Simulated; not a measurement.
Fl, configuration [Rn] 5f14 6d9 7s2 7p2 6f1 (a chosen configuration; the ground configuration is not known).

Method: scalar-relativistic Kohn-Sham, SOGGA, spin-unpolarised, spherical densities, point nucleus; computed with a radial shooting solver on a logarithmic mesh with Libxc functionals.

Energy parts (hartree):
| part | energy |
|---|---|
| total | -49422.9219 |
| kinetic | 68196.6833 |
| electron-nucleus | -134295.4105 |
| Hartree | 17372.9299 |
| exchange-correlation | -697.1246 |

Orbitals (lengths in bohr, moments of r in powers of bohr; <r^-3> diverges for s and p1/2; r(90%) holds 90 % of the orbital's charge):
orbital  occ.  eigenvalue (hartree)     <r^-3>      <r^4>  r(90%)
1s          2             -7491.725          -  5.357e-08  0.0180
2s          2             -1540.651          -  6.436e-06  0.0626
2p          6             -1129.232     127200  8.426e-06  0.0669
3s          2             -414.6894          -  0.0002320   0.153
3p          6             -305.5402      33760  0.0003656   0.172
3d         10             -244.2838       2865  0.0002975   0.164
4s          2             -119.8432          -   0.004332   0.316
4p          6             -84.68830       9879   0.007402   0.362
4d         10             -61.40900      792.5   0.009025   0.382
4f         14             -40.11963      186.0   0.008104   0.373
5s          2             -32.01393          -    0.06173   0.611
5p          6             -20.28995       2865     0.1178   0.719
5d         10             -11.75233      204.2     0.1997   0.822
5f         14              -3.98300      35.84     0.4484    1.01
6s          2              -6.43478          -      1.016    1.23
6p          6              -3.20655      605.1      2.634    1.56
6d          9              -0.95769      27.60      10.74    2.22
6f          1              -0.01507  0.0008599     143400    23.9
7s          2              -0.86259          -      33.35    2.96
7p          2              -0.31873      61.35      172.9    4.47

The highest occupied level is 6f at -0.410 eV. The density falls to 0.001 e/bohr^3 at r = 4.50 bohr. Summed over all electrons, <r^2> = 403.2 bohr^2, which gives a Langevin (diamagnetic) susceptibility term of -319 x 10^-6 cm^3/mol.

Run on one thread of a shared host, so times are rough (Arm Neoverse V2): 0.32 s of CPU time, 0.32 s wall, 23 iterations on 2728 mesh points.
